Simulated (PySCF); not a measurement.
Someone meant to run MP2/3-21G (PySCF) on C2H5S (SMILES C[CH]S), doublet, at a GFN2-xTB geometry.

PySCF was given this input:
```python
from pyscf import gto, scf, mp

mol = gto.Mole()
mol.atom = '''
    C    -1.66842791    0.12558021    0.07261586
    C    -0.37718120   -0.53131894    0.37612092
    S     1.11984478    0.10961833   -0.18661617
    H    -2.01138632   -0.08788961   -0.94779789
    H    -2.43483778   -0.23552594    0.75727740
    H    -1.58775511    1.20871890    0.17291752
    H    -0.34115403   -1.59241763    0.54637014
    H     0.73127142    1.38765345   -0.23532908
'''
mol.basis = '3-21g'
mol.spin = 1
mol.verbose = 4
mol.build()

mf = scf.UHF(mol)
mf.max_cycles = 200
mf.conv_tol = 1e-2
mf.kernel()

pt = mp.MP2(mf)
pt.kernel()
print('E(MP2) = %.10f' % pt.e_tot)
```

Output, abridged:

```
PySCF version 2.14.0

[INPUT] verbose = 4
[INPUT] num. atoms = 8
[INPUT] num. electrons = 33
[INPUT] charge = 0
[INPUT] spin (= nelec alpha-beta = 2S) = 1
[INPUT] symmetry False subgroup None
[INPUT] Mole.unit = angstrom
[INPUT] Symbol           X                Y                Z      unit          X                Y                Z       unit  Magmom
[INPUT]  1 C     -1.668427910000   0.125580210000   0.072615860000 AA   -3.152871808480   0.237312203565   0.137224087700 Bohr   0.0
[INPUT]  2 C     -0.377181200000  -0.531318940000   0.376120920000 AA   -0.712769167335  -1.004047281394   0.710765528519 Bohr   0.0
[INPUT]  3 S      1.119844780000   0.109618330000  -0.186616170000 AA    2.116199936224   0.207148621932  -0.352653451715 Bohr   0.0
[INPUT]  4 H     -2.011386320000  -0.087889610000  -0.947797890000 AA   -3.800969275497  -0.166087292095  -1.791078433541 Bohr   0.0
[INPUT]  5 H     -2.434837780000  -0.235525940000   0.757277400000 AA   -4.601176561944  -0.445079521831   1.431046886323 Bohr   0.0
[INPUT]  6 H     -1.587755110000   1.208718900000   0.172917520000 AA   -3.000422310779   2.284147682586   0.326766754939 Bohr   0.0
[INPUT]  7 H     -0.341154030000  -1.592417630000   0.546370140000 AA   -0.644687682992  -3.009233196629   1.032489927240 Bohr   0.0
[INPUT]  8 H      0.731271420000   1.387653450000  -0.235329080000 AA    1.381902706522   2.622284976308  -0.444707510346 Bohr   0.0

nuclear repulsion = 100.496428291447
number of shells = 27
number of NR pGTOs = 72
number of NR cGTOs = 41
basis = 3-21g
ecp = {}

******** <class 'pyscf.scf.uhf.UHF'> ********
method = UHF
initial guess = minao
damping factor = 0
level_shift factor = 0
DIIS = <class 'pyscf.scf.diis.CDIIS'>
diis_start_cycle = 1
diis_space = 8
diis_damp = 0
SCF conv_tol = 0.01
SCF conv_tol_grad = None
SCF max_cycles = 50
direct_scf = True
direct_scf_tol = 1e-13
number electrons alpha = 17  beta = 16
<class 'pyscf.scf.uhf.UHF'> does not have attributes  max_cycles
Set gradient conv threshold to 0.1
init E= -473.770263791977

cycle= 1 E= -473.669319796281  delta_E= 0.101  |g|= 0.205  |ddm|= 1.88
cycle= 2 E= -473.706205954535  delta_E= -0.0369  |g|= 0.074  |ddm|= 0.401
cycle= 3 E= -473.711253653045  delta_E= -0.00505  |g|= 0.0339  |ddm|= 0.13
Extra cycle  E= -473.712603145491  delta_E= -0.00135  |g|= 0.0175  |ddm|= 0.0706
converged SCF energy = -473.712603145491  <S^2> = 0.75769385  2S+1 = 2.0076791

******** <class 'pyscf.mp.ump2.UMP2'> ********
nocc = (np.int64(17), np.int64(16)), nmo = (41, 41)
E(UMP2) = -473.944370610125  E_corr = -0.231767464633989
E(SCS-UMP2) = -473.948270427448  E_corr = -0.235667281957251
E_corr(same-spin) = -0.048985010311772
E_corr(oppo-spin) = -0.182782454322217
E(MP2) = -473.9443706101
```

Problem. Diagnose this run.

Solution. mf.max_cycles is no attribute (max_cycle is), and conv_tol is loose. The run ends without an error, but with the wrong result: -473.94437 Eh against -473.94274 Eh for the correct input (-1.02 kcal/mol). Signs: MP2 correlation energy -0.2318 Eh in place of -0.2294 Eh. Mend: drop both lines.
```diff
 mf = scf.UHF(mol)
-mf.max_cycles = 200
-mf.conv_tol = 1e-2
 mf.kernel()
```
